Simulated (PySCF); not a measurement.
**Spinor energies of Mt⁷⁴⁺ (meitnerium, charge +74)**

Start: [Ar] 3d10 4s2 4p5; 4p1/2 filled at m_j = -1/2, +1/2; 4p3/2 filled at m_j = -1/2, +1/2, +3/2. Calculated with PySCF 2.14 in an uncontracted even-tempered set (15 s from 16 bohr⁻², ratio 2.8; 14 p from 21 bohr⁻², ratio 2.8; 9 d from 37 bohr⁻², ratio 2.8; 4 f from 88 bohr⁻², ratio 3): generalised Hartree-Fock with the X2C-1e Hamiltonian and a Gaussian nucleus; spin-orbit coupling (SO) screened by Boettger's factors.

```csv
spinor shell,electrons,"ε, screened SO (eV)",weight of nominal j (screened SO),"rms radius, screened SO (bohr)"
1s1/2,2,-183531.9,1.000,0.0114
2s1/2,2,-41050.6,1.000,0.0467
2p1/2,2,-40003.9,1.000,0.0383
2p3/2,4,-30714.6,1.000,0.0503
3s1/2,2,-14488.6,1.000,0.119
3p1/2,2,-14021.9,1.000,0.112
3p3/2,4,-11683.8,1.000,0.134
3d3/2,4,-11011.1,1.000,0.115
3d5/2,6,-10589.3,1.000,0.120
4s1/2,2,-6916.1,1.000,0.250
4p1/2,2,-6719.1,1.000,0.241
4p3/2,3,-5926.6,1.000,0.267
```

| quantity | screened SO |
| --- | --- |
| E (hartree) | -38703.56936 |
| M_J | 3/2 |
| ⟨J²⟩ | 3.750 |
| ⟨L²⟩ | 2.422 |
| ⟨S²⟩ | 1.173 |

Each row is a mean over spinors that exchange with the open shell spreads, by up to 20.695 eV (4s1/2).

Breit and QED terms are absent; they matter most for the inner s and p1/2 levels.

Densities and radii are taken from the X2C orbitals without a picture-change correction, which distorts them close to the nucleus.
